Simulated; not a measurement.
This geometry of CH3FSSn (7 atoms, charge 0, multiplicity 1) is a first-order saddle point.

All numbers below come from RKS PBE/def2-SVP.

```xyz
7
Properties=species:S:1:pos:R:3
C -0.835 -0.124 0.546
S 0.311 -1.458 -0.028
Sn 1.221 0.058 -1.795
F 2.642 1.004 -0.776
H -0.438 0.366 1.456
H -1.023 0.670 -0.217
H -1.817 -0.583 0.770
```

Task: Which two structures does it join? (They come from a converged band through this point; their orientation in space is the band's.)

Result: No bond is made or broken. The dihedral C1–S2–Sn3–F4 goes from 0 to 180°.

First end point:

```xyz
7
Properties=species:S:1:pos:R:3
C -0.822 -0.057 0.399
S -0.213 -1.294 -0.815
Sn 2.033 -0.428 -1.378
F 1.920 1.162 -0.171
H -0.057 0.727 0.567
H -1.751 0.398 0.004
H -1.049 -0.577 1.349
```

Last end point:

```xyz
7
Properties=species:S:1:pos:R:3
C -1.093 -0.090 0.517
S 0.099 -0.845 -0.664
Sn 1.944 0.787 -0.449
F 3.169 -0.093 -1.734
H -0.708 0.840 0.987
H -2.030 0.152 -0.021
H -1.319 -0.819 1.319
```

Task: How far does it lie above each of them?

Result: 11.8 kcal/mol above the first and 8.3 kcal/mol above the second. This is the barrier of this one path; another mechanism may lie lower.

The run took 6.4 min on 1 thread of Intel(R) Xeon(R) Platinum 8259CL CPU @ 2.50GHz (Skylake/Cascade Lake) (shared host), peak memory 0.15 GiB.
